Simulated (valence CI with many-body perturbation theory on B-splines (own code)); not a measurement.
The numbers below are computed, except where a source is named.
**Hyperfine factors and g values of Th¹⁷⁺**

Level of theory: relativistic CI+MBPT: five valence electrons over a frozen Dirac-Fock core [Xe] 4f14, radial functions for each j: 7 s, 7 p, 8 d, 6 f, 4 g, 1 h, with the one-electron correlation potential Σ1, the two-electron term Σ2, the three-electron term Σ3, Breit, model QED; selected CI, second order for the rest (own B-spline code, finite nucleus).

No measured spectrum was set against this ion. As an estimate, terms of the open shell hold to 2 to 4 % of their energy, and close levels can change places. Among the levels kept, up to 290 cm⁻¹ of a level comes from second order outside the variational space, and about a tenth of that is noise between levels of different J, which matters for small intervals. The list stops below the first excitations out of the core. Only levels of the ground parity were solved; by the run's estimate the other parity begins above the list, which can be wrong where configurations are misplaced.

A/g_I is the dipole constant over the nuclear g factor μ/I (μ in nuclear magnetons, uniformly magnetised nucleus), B/Q the quadrupole constant per barn. Both hold the static response of the core; the bare values leave it out. Large factors of s and p1/2 electrons are usually good to 5 to 10 %; those of open d and f shells near neutrality can be off by tens of per cent, and small factors of p3/2, d and f electrons come from cancelling terms and can be off by a factor of two or in sign, in half-filled shells by more. B is blank for J = 1/2, where it vanishes, and for nearly pure S terms. Energies count from the lowest level.

Levels are named by their leading jj configuration (3d3/2^4 stands for four electrons in 3d with j = 3/2), which in mixed levels can hold well under half, so a name can repeat and another be missing. Letters in brackets count levels of one name in rising energy.

```
                      Level  E (cm⁻¹)      g  A/g_I (MHz)  A/g_I bare  B/Q (MHz/b)  B/Q bare
      (5d3/2^4 5d5/2) J=5/2       0.0  1.415          715        2810         5780      5000
(5d3/2^3 5d5/2^2) J=5/2 [a]     45946  1.324          558        1940         3130      2710
(5d3/2^3 5d5/2^2) J=7/2 [a]     65842  1.163         3140        3910         8510      7650
(5d3/2^3 5d5/2^2) J=3/2 [a]     67849  1.207         3700        4920         6550      5880
   (5d3/2^3 5d5/2^2) J=11/2     70383  1.126         4340        5090         -850      -980
    (5d3/2^3 5d5/2^2) J=9/2     76045  1.149         3730        4520         7800      6960
(5d3/2^3 5d5/2^2) J=5/2 [b]     79591  1.140         3930        4700          366       400
    (5d3/2^3 5d5/2^2) J=1/2     83066  1.800        -5830       -2390                       
(5d3/2^3 5d5/2^2) J=7/2 [b]     88495  1.090         4950        5570        -8640     -7760
(5d3/2^3 5d5/2^2) J=3/2 [b]    109750  0.784         9570        8950        -7670     -6900
(5d3/2^2 5d5/2^3) J=5/2 [a]    112140  1.263          847        1840          419       356
(5d3/2^2 5d5/2^3) J=7/2 [a]    123440  1.220         2370        3390         -792      -718
   (5d3/2^2 5d5/2^3) J=11/2    126680  1.084         4550        5040          198       183
(5d3/2^2 5d5/2^3) J=9/2 [a]    129190  1.149         3570        4320        -1260     -1150
(5d3/2^2 5d5/2^3) J=1/2 [a]    132400  0.569        14400       13300                       
   (5d3/2^2 5d5/2^3) J=13/2    136510  1.076         4900        5400        -11.5     0.210
(5d3/2^2 5d5/2^3) J=3/2 [a]    136720  1.193         3240        4240          187       132
(5d3/2^2 5d5/2^3) J=5/2 [b]    138620  1.016         5740        5980        -1430     -1230
(5d3/2^2 5d5/2^3) J=9/2 [b]    149120  1.111         4250        4870          466       431
(5d3/2^2 5d5/2^3) J=7/2 [b]    151510  0.992         6400        6610         -356      -284
(5d3/2^2 5d5/2^3) J=5/2 [c]    153320  1.047         5250        5610         1290      1100
(5d3/2^2 5d5/2^3) J=3/2 [b]    156620  0.844         8620        8230          760       721
(5d3/2^2 5d5/2^3) J=1/2 [b]    163440  1.812        -6400       -2960                       
(5d3/2^2 5d5/2^3) J=7/2 [c]    164720  1.049         5530        5970          514       442
(5d3/2^2 5d5/2^3) J=9/2 [c]    177220  1.106         4340        4940         3930      3640
  (5d3/2 5d5/2^4) J=5/2 [a]    188970  1.265         1330        2460        -3470     -3070
(5d3/2^2 5d5/2^3) J=3/2 [c]    199470  1.181         3100        3980        -3080     -2800
  (5d3/2 5d5/2^4) J=7/2 [a]    203340  1.194         2820        3730       -10100     -9080
(5d3/2^2 5d5/2^3) J=5/2 [d]    203760  1.135         3220        3800         3170      2950
     (5d3/2 5d5/2^4) J=11/2    208400  1.073         4800        5250          654       818
  (5d3/2 5d5/2^4) J=3/2 [a]    208480  0.971         5740        5650        -6980     -6270
      (5d3/2 5d5/2^4) J=9/2    218610  1.115         4050        4640       -10900     -9830
  (5d3/2 5d5/2^4) J=5/2 [b]    225360  1.115         4080        4680         1000       897
  (5d3/2 5d5/2^4) J=7/2 [b]    229490  0.998         5890        6020        10800      9770
      (5d3/2 5d5/2^4) J=1/2    242550  1.150         -919       -1150                       
  (5d3/2 5d5/2^4) J=3/2 [b]    266890  0.875         8930        8800        10300      9280
            (5d5/2^5) J=5/2    284640  1.155         3020        3690       -10300     -9210
```

Question: Take the isotope of mass number 229, with I = 5/2, μ = 0.46 μN and Q = 3.11 b. What is the hyperfine structure of (5d3/2^3 5d5/2^2) J=5/2 [b]?

Answer: From the table A = 723 MHz, B = 1140 MHz. Shifts from the centre of gravity in MHz: F = 0: -5530, F = 1: -5080, F = 2: -4080, F = 3: -2320, F = 4: 505, F = 5: 4800.

Cost: the run behind this took 8.2 min of wall time on one thread of Arm Neoverse V2. The host was shared with other jobs.
